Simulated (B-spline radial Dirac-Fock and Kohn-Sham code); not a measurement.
## Electron momentum distribution of Rn⁴⁰⁺: Compton profiles

System: radon as Rn⁴⁰⁺, configuration [Kr] 4d10.

Level of theory: the impulse approximation on Dirac-Fock orbitals of the configuration average with a finite nucleus; an atomic code on a B-spline grid. pz is in atomic units of momentum; subshell profiles are per electron, for a selection of subshells; open shells are spread over both j values by their weights.

```tsv
pz	J total	J 2s1/2	J 3s1/2	J 3p1/2	J 4d5/2
0	2.072	0.0294	0.0636	0.0373	0.0584
0.5	2.067	0.0294	0.0633	0.0373	0.0584
0.6	2.065	0.0294	0.0632	0.0373	0.0584
0.8	2.059	0.0293	0.0628	0.0373	0.0584
1	2.052	0.0293	0.0624	0.0373	0.0584
1.2	2.043	0.0293	0.0618	0.0373	0.0584
1.4	2.032	0.0292	0.0612	0.0372	0.0584
1.6	2.019	0.0291	0.0605	0.0372	0.0584
1.8	2.005	0.0291	0.0597	0.0372	0.0584
2	1.989	0.0290	0.0588	0.0372	0.0584
2.5	1.941	0.0288	0.0562	0.0371	0.0582
3	1.881	0.0285	0.0533	0.0370	0.0577
4	1.730	0.0278	0.0464	0.0365	0.0555
5	1.546	0.0269	0.0390	0.0356	0.0506
7	1.155	0.0247	0.0249	0.0322	0.0341
10	0.7336	0.0206	0.0109	0.0238	0.0113
15	0.4255	0.0135	0.00506	0.00968	0.00307
20	0.2647	0.00770	0.00478	0.00304	0.00276
30	0.1091	0.00199	0.00177	0.00140	0.000869
40	0.05170	0.000795	0.000366	0.00117	0.000197
60	0.01669	0.000683	0.000157	0.000398	1.30e-05
100	0.003742	0.000282	7.23e-05	4.39e-05	< 1e-6
```

J(0) = 2.072. The 4d5/2 subshell gives the largest part, 17 %.

Mean momentum ⟨p⟩ by subshell (a.u.): 1s1/2 98.3, 2s1/2 35.0, 2p1/2 45.7, 2p3/2 38.2, 3s1/2 17.7, 3p1/2 21.0, 3p3/2 18.8, 3d3/2 22.6, 3d5/2 21.9, 4s1/2 10.3, 4p1/2 11.5, 4p3/2 10.7, 4d3/2 12.1, 4d5/2 11.8.

Values without a named source are computed, but for edge energies of neutral atoms, which are taken from tables.
